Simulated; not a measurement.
H4O4P (SMILES O=P(O)(O)[OH2+]), charge +1, singlet, geometry from GFN2-xTB. Base run: HF/def2-SV(P).

The program was given this input:
Input:
```yaml
crystal:
  periodic: [false, false, false]
  atoms:
    - {symbol: O, position_ang: [0.35340302, 1.40601937, -0.68702545]}
    - {symbol: P, position_ang: [-0.14892471, 0.22206164, -0.05069727]}
    - {symbol: O, position_ang: [-0.43612894, 0.14285940, 1.46560672]}
    - {symbol: O, position_ang: [-1.14891758, -0.74359101, -0.70983484]}
    - {symbol: O, position_ang: [1.29229882, -0.97642049, -0.05329354]}
    - {symbol: H, position_ang: [-0.39084752, 0.98346028, 1.92529065]}
    - {symbol: H, position_ang: [-1.32370569, -0.58065029, -1.63908503]}
    - {symbol: H, position_ang: [2.17992160, -0.58838213, -0.15370842]}
    - {symbol: H, position_ang: [1.28325968, -1.77629082, 0.50433873]}
basis:
  gaussian:
    orbitals: def2-SV_P_.json
hamiltonian:
  xc: hf
total_charge: 1
```
The basis file holds def2-SV(P) in the JSON format of the Basis Set Exchange.

Variants of this job, named by their change:

```json
[
 {"change": "base", "ΔE vs base (eV)": "0.00", "<S^2>": "0.000"},
 {"change": "charge = 1; multiplicity = 3; reference = restricted open-shell", "ΔE vs base (eV)": "7.93", "<S^2>": "2.000"},
 {"change": "charge = 2; multiplicity = 2; reference = restricted open-shell", "ΔE vs base (eV)": "16.63", "<S^2>": "0.750"},
 {"change": "charge = 3; multiplicity = 1", "ΔE vs base (eV)": "45.94", "<S^2>": "0.000"},
 {"change": "reference = unrestricted", "ΔE vs base (eV)": "0.00", "<S^2>": "0.000"},
 {"change": "charge = 2; multiplicity = 2", "ΔE vs base (eV)": "16.52", "<S^2>": "0.757"},
 {"change": "charge = 2; multiplicity = 4", "ΔE vs base (eV)": "24.73", "<S^2>": "3.765"},
 {"change": "charge = 0; multiplicity = 2; reference = restricted open-shell", "ΔE vs base (eV)": "-2.34", "<S^2>": "0.750"},
 {"change": "charge = 1; multiplicity = 3", "ΔE vs base (eV)": "7.78", "<S^2>": "2.007"},
 {"change": "charge = 0; multiplicity = 2", "ΔE vs base (eV)": "-2.37", "<S^2>": "0.755"},
 {"change": "charge = 1; multiplicity = 5", "ΔE vs base (eV)": "15.40", "<S^2>": "6.019"},
 {"change": "charge = 2; multiplicity = 4; reference = restricted open-shell", "ΔE vs base (eV)": "25.02", "<S^2>": "3.750"}
]
```

All states are at the same geometry, so the differences are vertical. Another spin state of an ion may lie lower. Anions depend strongly on diffuse functions, and one that lies above the neutral species isn't bound at this level. A row whose <S^2> is well above S(S+1) is a mixture of spin states.
